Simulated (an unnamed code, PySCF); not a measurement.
Al(F)(Me)2(OH2) (C2H8AlFO), SMILES O.[CH3][Al]([CH3])[F] (of its parts, which are bonded in the computed structure), neutral, multiplicity 1. Atoms are numbered in the order given.

```xyz
13

Al     0.1608     0.1512     0.1157
F      1.0603    -0.7110    -1.0582
C      0.8472     0.0494     1.9434
H      1.1870    -0.9690     2.1989
H      0.0918     0.3457     2.6923
H      1.7129     0.7208     2.0830
C     -0.8600     1.6795    -0.5811
H     -1.7042     1.9633     0.0733
H     -1.2665     1.5001    -1.5928
H     -0.2201     2.5765    -0.6601
O     -1.2221    -1.3381    -0.0554
H     -2.0493    -1.0577    -0.4770
H     -0.7468    -1.8789    -0.7143
```
Charge 0, spin multiplicity 1.

The structure is a stationary point at B3LYP-D3(BJ)/def2-SVP. The structure was generated by enumeration; whether it is a known compound was not checked.

Two levels are set side by side: PBE-D3(BJ)/def2-SVP (unnamed code) and B3LYP-D3(BJ)/def2-SVP (unnamed code). Each level has its own optimised geometry; the coordinates shown are those of the second. Frequencies come from the Hessian of PySCF at each geometry. Differences are taken from unrounded values.

| quantity | B3LYP-D3(BJ) |
|---|---|
| mean bond length (Å) | 1.354 |
| bond Al1–F2 (Å) | 1.712 |
| bond Al1–C3 (Å) | 1.955 |
| bond Al1–C7 (Å) | 1.965 |
| bond Al1–O11 (Å) | 2.040 |
| bond C3–H4 (Å) | 1.104 |
| bond C3–H5 (Å) | 1.104 |
| bond C3–H6 (Å) | 1.104 |
| bond C7–H8 (Å) | 1.105 |
| bond C7–H9 (Å) | 1.105 |
| bond C7–H10 (Å) | 1.105 |
| bond O11–H12 (Å) | 0.970 |
| bond O11–H13 (Å) | 0.976 |
| highest harmonic wavenumber (cm⁻¹) | 3832 |
| mean harmonic wavenumber (cm⁻¹) | 1309 |
| zero-point energy (kcal/mol) | 61.77 |

Problem. What does PBE-D3(BJ) give, and how far is it from B3LYP-D3(BJ)? (Estimate from the structure and the level; the computed values follow.)

Solution. 
| quantity | PBE-D3(BJ) | PBE-D3(BJ) minus B3LYP-D3(BJ) |
|---|---|---|
| mean bond length (Å) | 1.363 | 0.009 |
| bond Al1–F2 (Å) | 1.734 | 0.022 |
| bond Al1–C3 (Å) | 1.960 | 0.005 |
| bond Al1–C7 (Å) | 1.971 | 0.006 |
| bond Al1–O11 (Å) | 2.057 | 0.018 |
| bond C3–H4 (Å) | 1.110 | 0.007 |
| bond C3–H5 (Å) | 1.111 | 0.007 |
| bond C3–H6 (Å) | 1.111 | 0.007 |
| bond C7–H8 (Å) | 1.112 | 0.007 |
| bond C7–H9 (Å) | 1.112 | 0.007 |
| bond C7–H10 (Å) | 1.112 | 0.007 |
| bond O11–H12 (Å) | 0.978 | 0.008 |
| bond O11–H13 (Å) | 0.990 | 0.014 |
| highest harmonic wavenumber (cm⁻¹) | 3718 | -114 |
| mean harmonic wavenumber (cm⁻¹) | 1280 | -30 |
| zero-point energy (kcal/mol) | 60.38 | -1.39 |

GGA bonds tend to be longer and softer than those of functionals with exact exchange. Differences between two approximate levels are no errors against the true value.
